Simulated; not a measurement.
Results of a calculation; reference values are marked as such.
Excited configurations of Cm III: one electron is placed in a higher orbital outside [Rn] 5f7. The ground configuration is [Rn] 5f8. Code: a radial shooting solver on a logarithmic mesh with Libxc functionals. Model: Dirac Kohn-Sham, PBEsol, spin-unpolarised, spherical densities, point nucleus; open shells fill j = l - 1/2 first. Excitation = E - E(ground); binding = E(ion) - E, where the ion is the core of charge +3; n* = 3/sqrt(2 binding) in atomic units, and the quantum defect is n - n*.

outer orbital  excitation (eV)  binding (eV)  quantum defect  eigenvalue (eV)  <r> (bohr)
6d3/2                    3.419        19.125           3.470          -14.837       2.540
6f5/2                   14.798         7.746           2.024           -6.173       5.913
7s1/2                    2.728        19.816           4.514          -16.631       3.266
7p1/2                    7.093        15.450           4.185          -12.843       3.841
7d3/2                   13.356         9.188           3.349           -7.663       5.955
7f5/2                   17.386         5.158           2.128           -4.267       10.14

The Delta-SCF ionisation energy is 22.544 eV (NIST Atomic Spectra Database: 20.1 eV, semi-empirical). Self-interaction in the functional shifts the binding energies and quantum defects, so they are the method's values and not measured ones. Spin polarisation and multiplet splitting are left out, so open shells lie too high by an amount that depends on their filling.

Beside tabulated values, note that spin-unpolarised runs miss the spin-polarisation part of the exchange energy of open shells.

Timing: 8 timed runs behind this took 0.21 to 0.24 s of wall time each (median 0.23 s), on one thread of Arm Neoverse V2. The hosts were shared with other jobs.
